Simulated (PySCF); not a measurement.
Constitutional and geometric isomers with formula C2H7BO. All species are isolated molecules in the gas phase. One relaxed conformer stands for each flexible species; it need not be the lowest. Strings in code marks are SMILES.

Method: PySCF with PBE-D3(BJ)/def2-TZVP // PBE0-D4/def2-TZVP. Excitations are Tamm–Dancoff values on a coarser integration grid. The basis has no diffuse functions, so Rydberg states are missing or too high.

```json
[
 {"species": "`B[C@@H](C)O`", "T1 excitation (TDA) (eV)": "3.39", "LUMO (eV)": "-2.62", "S1 excitation (TDA) (eV)": "3.64", "S1 oscillator strength": "0.010"},
 {"species": "`BCOC`", "T1 excitation (TDA) (eV)": "3.48", "LUMO (eV)": "-2.41", "S1 excitation (TDA) (eV)": "3.68", "S1 oscillator strength": "0.012"},
 {"species": "`CB(C)O` (C–B–O–H torsion 2°)", "T1 excitation (TDA) (eV)": "6.29", "LUMO (eV)": "-0.32", "S1 excitation (TDA) (eV)": "___", "S1 oscillator strength": "0.000"},
 {"species": "`CBCO` (C–B–C–O torsion -179°, B–C–O–H torsion -1°)", "T1 excitation (TDA) (eV)": "4.01", "LUMO (eV)": "___", "S1 excitation (TDA) (eV)": "4.29", "S1 oscillator strength": "0.025"},
 {"species": "`C(C)OB` (B–O–C–C torsion 115°)", "T1 excitation (TDA) (eV)": "5.38", "LUMO (eV)": "___", "S1 excitation (TDA) (eV)": "5.93", "S1 oscillator strength": "0.000"},
 {"species": "`CCBO` (C–C–B–O torsion 0°, C–B–O–H torsion 0°)", "T1 excitation (TDA) (eV)": "___", "LUMO (eV)": "___", "S1 excitation (TDA) (eV)": "6.34", "S1 oscillator strength": "___"}
]
```

Fill in the missing entries.


- `CB(C)O` (C–B–O–H torsion 2°), S1 excitation (TDA) (eV): 6.82
- `CBCO` (C–B–C–O torsion -179°, B–C–O–H torsion -1°), LUMO (eV): -2.00
- `C(C)OB` (B–O–C–C torsion 115°), LUMO (eV): -1.30
- `CCBO` (C–C–B–O torsion 0°, C–B–O–H torsion 0°), T1 excitation (TDA) (eV): 5.80
- `CCBO` (C–C–B–O torsion 0°, C–B–O–H torsion 0°), LUMO (eV): -0.75
- `CCBO` (C–C–B–O torsion 0°, C–B–O–H torsion 0°), S1 oscillator strength: 0.001
